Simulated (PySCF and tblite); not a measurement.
Results of a calculation; reference values are marked as such.
C₆H₁₃FGe, numbered as in [F:1][C@H:2]1[CH2:3][CH2:4][CH2:5][C@H:6]([GeH3:7])[CH2:8]1.

Conformers came from 60 starts (ETKDG, UFF, GFN2-xTB); geometries are GFN2-xTB. Weights use PBE0-D3(BJ)/def2-SVP energies plus GFN2-xTB zero-point and thermal terms (modes under about 100 cm⁻¹ blended into free rotors). Symmetry numbers and mirror images are counted. Conformers within 2.5 kcal/mol (GFN2-xTB free energy) were kept, 5 at most. Programs: PySCF with density fitting and tblite.

Rotational constants are equilibrium values for the commonest isotopes; dipoles come from the energy level named.

The 6-ring runs over atoms 2–3–4–5–6–8.

```json
{"conformer": "1", "shape": "6-ring chair (F1 axial)", "symmetry": "C1"}
{"conformer": "2", "shape": "6-ring chair (Ge7 axial)", "symmetry": "C1"}
```

(1) Give the rotational constants and dipole components, as needed to look for these species in a jet-cooled rotational spectrum.

(2) Which type of transition is strongest for conformer 1?

## Answers

(1) 
```csv
conformer,A (MHz),B (MHz),C (MHz),abs μa (D),abs μb (D),abs μc (D),κ,Ic−Ia−Ib (u Å²)
1,2836,702,621,0.34,0.82,1.20,-0.93,-83.7
2,2163,869,738,0.78,1.56,0.41,-0.82,-130.2
```

(2) c-type, since that component is clearly the largest; the top is near-prolate.

The run behind this (21 atoms in its input) took 96 s (wall time) on one thread of Arm Neoverse V2. The host was shared with other jobs.
